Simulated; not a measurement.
Species: neutral livermorium. Configuration: [Rn] 5f14 6d10 7s1.75 7p4.25 (fractional occupations, a model configuration).

Method: Dirac Kohn-Sham, PBEsol, spin-unpolarised, spherical densities, finite nucleus; open shells are shared between the two j in proportion to 2j + 1; Fermi nuclear charge, rms radius 6.12 fm (estimated from 0.836 A^(1/3) + 0.57 fm); computed with a radial shooting solver on a logarithmic mesh with Libxc functionals.

Energy parts (eV):
| part | energy |
|---|---|
| total | -1421176.92 |
| kinetic | 2119106.05 |
| electron-nucleus | -4019094.43 |
| Hartree | 499082.74 |
| exchange-correlation | -20271.28 |

Orbitals (lengths in bohr, moments of r in powers of bohr; r(max) is where P^2 peaks):
orbital     occ.  eigenvalue (eV)    r(max)       <r>   <1/r>      <r^4>  small-component weight
1s1/2          2        -210916.3  0.004765  0.009157   204.3  4.954e-08                2.25e-01
2s1/2          2        -43636.97   0.03224   0.03749   55.57  5.764e-06                5.62e-02
2p1/2          2        -42713.19   0.02033   0.02865   57.00  2.898e-06                5.73e-02
2p3/2          4        -29402.03   0.03314   0.04281   30.00  9.982e-06                4.19e-02
3s1/2          2        -11797.46   0.09353    0.1001   19.22  0.0002103                1.98e-02
3p1/2          2        -11305.79   0.08447   0.09194   19.46  0.0001662                2.00e-02
3p3/2          4        -8067.072    0.1092    0.1172   12.29  0.0004038                1.54e-02
3d3/2          4        -7257.974   0.08220   0.09964   12.18  0.0002407                1.53e-02
3d5/2          6        -6731.590   0.08809    0.1063   11.21  0.0002988                1.44e-02
4s1/2          2        -3437.022    0.2075    0.2148   8.115   0.003933                7.80e-03
4p1/2          2        -3186.989    0.2013    0.2096   8.097   0.003723                7.76e-03
4p3/2          4        -2253.095    0.2461    0.2553   5.669   0.007934                5.99e-03
4d3/2          4        -1856.280    0.2320    0.2462   5.503   0.007406                5.75e-03
4d5/2          6        -1711.836    0.2432    0.2580   5.153   0.008818                5.40e-03
4f5/2          6        -1192.481    0.1976    0.2369   4.946   0.006999                5.05e-03
4f7/2          8        -1149.477    0.2024    0.2423   4.816   0.007587                4.90e-03
5s1/2          2        -929.7510    0.4116    0.4224   3.754    0.05540                3.02e-03
5p1/2          2        -814.3754    0.4134    0.4270   3.670    0.05921                2.93e-03
5p3/2          4        -539.5289    0.4963    0.5147   2.730     0.1239                2.20e-03
5d3/2          4        -369.5120    0.5098    0.5397   2.532     0.1581                1.95e-03
5d5/2          6        -331.6853    0.5323    0.5647   2.387     0.1892                1.81e-03
6s1/2          2        -188.9292    0.8033    0.8446   1.701     0.8748                9.58e-04
6p1/2          2        -144.8054    0.8356    0.8903   1.598      1.107                8.64e-04
5f5/2          6        -128.6928    0.5620    0.6347   2.045     0.3491                1.38e-03
5f7/2          8        -120.1597    0.5738    0.6496   1.991     0.3838                1.33e-03
6p3/2          4         -82.0045     1.023     1.108   1.198      2.687                5.74e-04
6d3/2          4         -29.5823     1.181     1.359  0.9611      6.915                3.79e-04
6d5/2          6         -23.9788     1.249     1.452  0.8932      9.213                3.33e-04
7s1/2       1.75         -21.3485     1.746     1.966  0.6664      27.90                1.84e-04
7p1/2    1.41667         -10.7995     1.977     2.329  0.5569      60.41                1.28e-04
7p3/2    2.83333          -4.2414     2.697     3.308  0.3803      267.8                5.87e-05

The highest occupied level is 7p3/2 at -4.241 eV. Summed over all electrons, <r^2> = 98.26 bohr^2, which gives a Langevin (diamagnetic) susceptibility term of -77.8 x 10^-6 cm^3/mol. The density falls to 0.001 e/bohr^3 at r = 4.94 bohr.

Timing: the run behind this took 0.22 s of wall time on one thread (processor not recorded).
